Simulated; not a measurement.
All-electron atom: Es2+ in [Xe] 4f14 5d10 5f11 6s1.75 6p6 6f0.25 (fractional occupations, a model configuration). Method: Dirac Kohn-Sham, PBE, spin-unpolarised, spherical densities, finite nucleus; open shells fill j = l - 1/2 first; Fermi nuclear charge, rms radius 5.85 fm (estimated from 0.836 A^(1/3) + 0.57 fm); computed with a radial shooting solver on a logarithmic mesh with Libxc functionals.

Radial electron density D(r) = 4 pi r^2 rho(r):

```
   r/bohr * D(r) (the largest magnitude, 194, reaches the edge; | marks zero)
 0.001652 |                *
  0.00197 |                    *
  0.00233 |                       *
 0.002757 |                           *
 0.003261 |                               *
 0.003857 |                                   *
 0.004563 |                                       *
 0.005441 |                                          *
 0.006436 |                                            *
 0.007614 |                                             *
 0.009007 |                                            *
  0.01065 |                                          *
   0.0127 |                                        *
  0.01503 |                                       *
  0.01778 |                                       *
  0.02103 |                                         *
  0.02488 |                                              *
  0.02967 |                                                   *
  0.03509 |                                                      *
  0.04151 |                                                      *
  0.04911 |                                                  *
  0.05809 |                                              *
  0.06927 |                                            *
  0.08194 |                                                *
  0.09693 |                                                     *
   0.1147 |                                                     *
   0.1356 |                                              *
   0.1604 |                                     *
   0.1913 |                                  *
   0.2263 |                                      *
   0.2677 |                                        *
   0.3167 |                                  *
   0.3746 |                       *
   0.4467 |               *
   0.5285 |             *
   0.6251 |             *
   0.7395 |           *
   0.8748 |        *
    1.043 |      *
    1.234 |    *
     1.46 |  *
    1.727 | *
    2.043 |*
    2.436 |*
    2.881 *
    3.408 *
    4.032 *
    4.769 *
    5.642 *
    6.728 *
    7.958 *
    9.414 *
    11.14 *
    13.17 *
    15.71 *
```

D(r) has 5 maxima, at r = 0.00761, 0.0377, 0.107, 0.259, 6.16 bohr, and minima at 0.0163, 0.0666, 0.187, 5.00 bohr, inside which lie 2.12, 10.82, 30.32, 96.80 electrons.

The calculation behind this needed 0.32 s of wall time on one thread (processor not recorded).
